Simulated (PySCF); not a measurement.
Highest occupied level (eV) of eight silicon and germanium compounds: PBE beside M06-2X, computed with PySCF for isolated molecules in the bases named; differences from unrounded values. The eight are the first of their class met in an unordered collection, after screening for sound electronic states; none was chosen by its value. Each molecule has one DFT geometry for both levels.

```csv
molecule,basis,M06-2X,PBE,difference
"CH10O2Si3, SMILES OC[Si@H](O)[SiH2][SiH3]",def2-TZVP,-8.47,-6.37,2.10
"C₃H₆F₂Si, SMILES F[C@@H]1C([SiH3])[C@H]1F",def2-TZVP,-9.58,-6.77,2.80
"Ge(H)(Br)(NH2)2 (BrGeH₅N₂), SMILES [NH2][GeH]([Br])[NH2]",def2-TZVP,-9.10,-6.31,2.79
"Si(H)(F)(Br)(Me) (CH4BrFSi), SMILES C[SiH](F)Br",def2-TZVP,-9.72,-7.22,2.50
"CH8O3Si2, SMILES C[Si](O)(O)[SiH2]O",def2-TZVP,-8.83,-6.46,2.36
"C2H6GeSi, SMILES C1=[CH][GeH2][SiH2]1",def2-TZVP,-8.50,-6.52,1.98
"Si(GeH3)(H)2(OMe) (CH8GeOSi), SMILES CO[SiH2][GeH3]",def2-TZVP,-8.75,-6.35,2.41
"CH7BO2Si, SMILES OB(C[SiH3])O",def2-TZVP,-10.03,-7.30,2.73
```

PBE lies below M06-2X in 0 and above it in 8 of the eight; the mean signed difference is 2.46 and the largest 2.80 eV.
